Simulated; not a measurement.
Results of a calculation; reference values are marked as such.
Species: Lr42+. Configuration: [Kr] 4d10 4f14 5s1. Code: a radial shooting solver on a logarithmic mesh with Libxc functionals. Model: Dirac Kohn-Sham, BLYP, spin-unpolarised, spherical densities, finite nucleus; Fermi nuclear charge, rms radius 5.95 fm (estimated from 0.836 A^(1/3) + 0.57 fm).

Normalised radial functions P(r) = r R(r) (large component), r in bohr:

```
   r/bohr * 4d3/2, o 5s1/2 (the largest magnitude, 2.11, reaches the edge; | marks zero, & curves that meet)
0.0007179                             *  o
0.0008225                             *  o
0.0009349                             *  o
 0.001063                             *  o
 0.001208                             *   o
 0.001373                             *   o
  0.00156                             *   o
 0.001787                             *   o
 0.002031                             *   o
 0.002309                             *    o
 0.002624                             *    o
 0.002982                             *    o
 0.003389                             *    o
 0.003883                             *    o
 0.004413                             *    o
 0.005016                             *    o
 0.005701                             *    o
 0.006479                             *   o
 0.007364                             *   o
  0.00837                             *  o
 0.009589                             |*o
   0.0109                             |&
  0.01239                             o*
  0.01408                            o|*
    0.016                          o  | *
  0.01819                         o   | *
  0.02083                        o    |  *
  0.02368                       o     |   *
  0.02691                      o      |    *
  0.03059                      o      |      *
  0.03477                      o      |       *
  0.03951                       o     |         *
  0.04527                          o  |           *
  0.05145                            o|             *
  0.05848                             |  o           *
  0.06646                             |     o         *
  0.07554                             |        o       *
  0.08585                             |         o     *
  0.09836                             |         o  *
   0.1118                             |      o *
   0.1271                             |  o*
   0.1444                          &  |
   0.1641                   * o       |
   0.1865            *   o            |
    0.212       *       o             |
   0.2429   *             o           |
   0.2761  *                    o     |
   0.3138    *                        | o
   0.3566       *                     |          o
   0.4053            *                |                 o
   0.4606                 *           |                     o
   0.5278                      *      |                     o
   0.5998                         *   |                  o
   0.6817                           * |            o
   0.7748                            *|       o
   0.8806                             *   o
    1.001                             * o
    1.147                             *o
    1.303                             &
    1.481                             &
    1.684                             &
```

4d3/2: eigenvalue -2586.1 eV, 1 radial node at r = 0.138 bohr, <r> = 0.287 bohr, 90 % of the charge inside 0.422 bohr. 5s1/2: eigenvalue -1803.4 eV, 4 radial nodes at r = 0.0124, 0.0526, 0.137, 0.304 bohr, <r> = 0.490 bohr, 90 % of the charge inside 0.683 bohr.

Time and hardware: the run behind this needed 0.12 s (wall time) on one thread (processor not recorded).
